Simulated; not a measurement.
Values are calculated unless marked as measured or tabulated.
Kinetic energies: the exact non-interacting value of the Kohn-Sham orbitals and orbital-free approximations, as 100 (|E| - |E exact|)/|E exact|, negative where the magnitude is too small. Species: Te+ [Kr] 4d10 5s2 5p3; Ba+ [Xe] 6s1; At70+ [Ne] 3s2 3p3. Level of theory: non-relativistic Kohn-Sham, PBE, spin-polarised, spherical densities, point nucleus (a radial shooting solver on a logarithmic mesh with Libxc functionals). Every spin shell is full or empty, so the densities are truly spherical. Functionals are evaluated on that one density, not self-consistently.

functional           Te+      Ba+    At70+
exact (hartree)  6611.02  7882.87  15306.2
Thomas-Fermi       -5.23    -5.15    -6.61
von Weizsacker    -58.97   -59.95   -50.43
TF + vW           +35.80   +34.90   +42.96
TF + vW/9          -0.67    -0.70    -1.11
TF + vW/5          +2.97    +2.86    +3.30
LC94               +0.07    +0.04    -0.38
APBEK              +0.12    +0.08    -0.31
revAPBEK           +0.29    +0.25    -0.06
Perdew 92          -0.67    -0.69    -1.09
Thakkar            -0.58    -0.64    -0.84
Pearson            -0.91    -0.92    -1.67
LKT               +18.90   +18.34   +23.45
PG1               +14.84   +14.38   +18.65
DePristo-Kress     -0.10    -0.14    -0.48
Ernzerhof          -0.40    -0.44    -0.62

Cost: 3 timed runs behind this needed 0.16 to 0.34 s of wall time each, on one thread (processor not recorded).
